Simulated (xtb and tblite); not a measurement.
Relaxed torsion scan: SMILES [SiH2](C(C)C)B. Scanned: dihedral H6–B1–Si2–C3 and dihedral B1–Si2–C3–C4; all other coordinates were relaxed at GFN2-xTB. Heavy atoms are numbered in the order of the SMILES B[SiH2]C(C)C, hydrogens after them in the order of the atoms that carry them; the mirror image has the same energies with the sign of each dihedral reversed.

Computed with xtb and tblite with GFN2-xTB.

Energy in kcal/mol above the lowest grid point; x is the dihedral H6–B1–Si2–C3 (°), y the dihedral B1–Si2–C3–C4 (°).

```
|:..:-=:..:-=|
|%+=+#@%+=+#@|
|@@%@@@@@%@@@|
|*=-=*#*=-=*#|
|:   :::   ::|
|#+=+#%#+=+#%|
|@@%@@@@@%@@@|
|*+-=#%#+-=#%|
|-:..-=-:..:=|
|#*+*#%#*+*#%|
|@@%@@@@@%@@@|
|*+=+##*+=+##|
```
Scale: ten equal steps from 0.0 (start of ' ') to 1.8 (end of '@'), in the order ' .:-=+*#%@'; x runs from -150 to 180, y from -150 (bottom) to 180 (top).

Values above 2 kcal/mol are shown as the top step.

Question: List the wells on the grid and the pass between the two lowest.

Answer: Points that lie below all their neighbours on the grid: x = -90, y = 60 (0.0 kcal/mol); x = 90, y = 60 (0.0 kcal/mol); x = -90, y = 180 (0.2 kcal/mol); x = 90, y = 180 (0.2 kcal/mol); x = 90, y = -60 (0.2 kcal/mol); x = -90, y = -60 (0.2 kcal/mol). The lowest path on the grid from the first to the second passes x = 0, y = 60 at 0.5 kcal/mol.
